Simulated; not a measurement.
A set of 12 reactions (isomerisation), with CCSD(T)/CBS values in kJ/mol:

```json
{"reaction": "`C[SiH](O)CS` → `OCSC[SiH3]`", "ΔE": "226.7"}
{"reaction": "`C=C=C(C)C` → `C1C[C@H]2C[C@@H]12`", "ΔE": "20.4"}
{"reaction": "`BOC1CO1` → `CBOC=O`", "ΔE": "-187.5"}
{"reaction": "`BN[SiH2]C=C` → `B[SiH](C)N=C`", "ΔE": "195.6"}
{"reaction": "`CBNC[SiH3]` → `CB(N)C[SiH3]`", "ΔE": "-97.2"}
{"reaction": "`BCCN` → `BN(C)C`", "ΔE": "-130.7"}
{"reaction": "`CC#C[SiH2]Cl` → `ClC1=CC[SiH2]1`", "ΔE": "122.3"}
{"reaction": "`B/C=C(/C)F` → `FC1BCC1`", "ΔE": "41.8"}
{"reaction": "`C=C(C)C(N)=O` → `CN(C)C#CO`", "ΔE": "295.7"}
{"reaction": "`CCCO[SiH3]` → `CC(C)O[SiH3]`", "ΔE": "-15.1"}
{"reaction": "`BC(N)=[Se]` → `C=NB[SeH]`", "ΔE": "-87.5"}
{"reaction": "`C[C]1([AlH2])C=C1` → `CC1=[C]([AlH2])C1`", "ΔE": "-75.2"}
```

Gas-phase electronic energies from the program, PBE0-D4/def2-TZVP geometries. CCSD(T)/CBS adds triple-zeta CCSD(T) − MP2 to the extrapolated MP2 energy (def2 sets, frozen cores). DFT in def2-TZVPP. B3LYP here is the variant with VWN-RPA as its local correlation; programs differ in this. For Se outer-core shells are correlated without core-valence functions, which leaves a few kJ/mol of doubt a bond. Scalar relativity is left out up to krypton. Each species was taken in one conformer, which may not be the lowest. Close contacts that the SMILES don't draw, and that count in the energies: Se···B 2.27 Å in `BC(N)=[Se]`.

Give the mean, mean absolute and largest difference (level minus CCSD(T)/CBS, kJ/mol) for: PBE-D4, r2SCAN-D4, PBE0-D4, ωB97X-V, ωB97M-V, B2PLYP, r2SCAN, PBE0, B3LYP, SCS-MP2/def2-TZVPP, CCSD/def2-TZVPP, HF/def2-QZVPP, MP2/def2-QZVPP, CCSD/CBS(def2). (Estimate.)

The program gave:
| level | mean | mean absolute | largest |
| --- | --- | --- | --- |
| PBE-D4 | -4.2 | 8.1 | -26.4 |
| r2SCAN-D4 | -0.3 | 5.5 | 12.1 |
| PBE0-D4 | -5.1 | 8.2 | -24.7 |
| ωB97X-V | -4.4 | 6.8 | -22.0 |
| ωB97M-V | -1.4 | 1.9 | -6.9 |
| B2PLYP | 1.5 | 6.4 | 15.8 |
| r2SCAN | -0.3 | 5.3 | 11.5 |
| PBE0 | -4.8 | 8.5 | -21.4 |
| B3LYP | 2.1 | 10.4 | 30.6 |
| SCS-MP2/def2-TZVPP | -0.7 | 3.9 | 10.4 |
| CCSD/def2-TZVPP | -1.2 | 2.8 | -9.8 |
| HF/def2-QZVPP | 4.3 | 15.5 | 35.2 |
| MP2/def2-QZVPP | -0.8 | 5.2 | -17.5 |
| CCSD/CBS(def2) | -0.2 | 2.2 | -6.2 |

The largest T1 diagnostic in the set is 0.018, for `BC(N)=[Se]` (customary mark 0.02).

CCSD(T)/CBS is a level of theory with its own doubt, and the functionals carry their triple-zeta basis error, so these figures describe this set and don't rank the functionals.

Wall-clock times of runs on species here (8 to 15 atoms): PBE-D4/def2-TZVPP single point (24 runs), 2.1 to 6.5 s each; r2SCAN-D4/def2-TZVPP single point (24 runs), 3.1 to 10 s each; B97M-V/def2-TZVPP single point (15 runs), 5.5 to 20 s each; wB97M-V/def2-TZVPP single point (24 runs), 8.5 to 23 s each; MP2/def2-QZVPP single point (24 runs), 16 to 55 s each; CCSD(T)/def2-TZVPP single point (24 runs), 55 s to 17 min each. They ran on 2 to 4 threads of various Arm Neoverse and Intel Xeon processors (where recorded). Some hosts were shared with other jobs. The program was a development build.
